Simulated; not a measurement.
`C[S][Sn][NH2]` + H–F → `C[S][Sn][F]` + NH₃ at 400 K and 1 bar (ligand exchange at the Sn–N bond).

Computed with an electronic-structure code on PBE0-D4/def2-TZVP structures; ΔE is electronic, products minus reactants. CBS: MP2 limit from def2 TZ/QZ plus the TZ coupled-cluster correction, frozen cores. This one scheme is used for every species. def2 core potentials past Kr. For Sn outer-core shells are correlated without core-valence functions, which leaves a few kJ/mol of doubt a bond. Each species was taken in one conformer, which may not be the lowest.

```json
{"species": "`C[S][Sn][NH2]`", "CCSD(T)/CBS energy (Eh)": "-707.61808", "H − E (kJ/mol)": "199.5", "S (J/(mol·K))": "386.1"}
{"species": "H–F", "CCSD(T)/CBS energy (Eh)": "-100.39570", "H − E (kJ/mol)": "36.5", "S (J/(mol·K))": "182.2"}
{"species": "`C[S][Sn][F]`", "CCSD(T)/CBS energy (Eh)": "-751.53065", "H − E (kJ/mol)": "134.7", "S (J/(mol·K))": "370.2"}
{"species": "NH₃", "CCSD(T)/CBS energy (Eh)": "-56.50880", "H − E (kJ/mol)": "104.2", "S (J/(mol·K))": "203.1"}
```

H − E and S are ideal-gas, rigid-rotor, harmonic terms from PBE0-D4/def2-TZVP, for one conformer and one mirror image of each species. 1 Eh = 2625.50 kJ/mol, R = 8.31446 J/(mol·K).

By hand: ΔE, ΔH, ΔS and ΔG.

ΔE = (-751.53065) + (-56.50880) − (-707.61808) − (-100.39570) = -0.02567 Eh = -67.4 kJ/mol. Δ(H − E) = 134.7 + 104.2 − 199.5 − 36.5 = 2.9, so ΔH = -64.5 kJ/mol. ΔS = 370.2 + 203.1 − 386.1 − 182.2 = 5.0 J/(mol·K). ΔG = -64.5 − 400 × (5.0)/1000 = -66.5 kJ/mol.

By hand: the equilibrium constant, and the temperature at which ΔG would vanish if ΔH and ΔS stayed fixed.

log₁₀ K = −ΔG/(RT ln 10) = 8.7. ΔH and −TΔS have one sign here, so there is no such temperature. One of them is within its doubt of zero, so this could turn.

The number of gas molecules stays the same, so ΔS is small and ΔH decides. A doubt of 5 kJ/mol in ΔE shifts log₁₀ K by 0.7 here. Other conformers and mirror images would add mixing entropy, several J/(mol·K) or more a flexible species. These are equilibria of isolated gas molecules and say nothing of rates. Largest T1 diagnostic: 0.016 (customary marks: 0.02 for closed shells, 0.045 for open ones).

Wall-clock times of runs on species here (2 to 9 atoms): PBE0-D4/def2-TZVP relaxation (4 runs), 0.76 to 37 s each; PBE0-D4/def2-TZVP vibrational analysis (4 runs), 1.2 s to 2.3 min each. They ran on 2 to 4 threads of AMD EPYC 7R13 or Arm Neoverse V2 (where recorded). Some hosts were shared with other jobs. The program was a development build.
